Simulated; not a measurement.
Ge IV, configuration [Ar] 3d10 4s1. Calculated with a radial shooting solver on a logarithmic mesh with Libxc functionals: Dirac Kohn-Sham, PBEsol, spin-unpolarised, spherical densities, finite nucleus; Fermi nuclear charge, rms radius 4.0742 fm.

Spin-orbit splittings of the eigenvalues, e(l+1/2) - e(l-1/2), with zeta = 2 splitting/(2l+1) and mean radii in bohr:

shell  occ.  splitting (eV)  zeta (eV)  <r> j=l-1/2  <r> j=l+1/2
2p        6           31.84      21.23       0.1813       0.1849
3p        6           4.281      2.854       0.6396       0.6502
3d       10          0.5929     0.2371       0.7219       0.7267
4p        0          0.3887     0.2591        2.127        2.153

Cost: the run behind this took 0.11 s on one thread (processor not recorded).
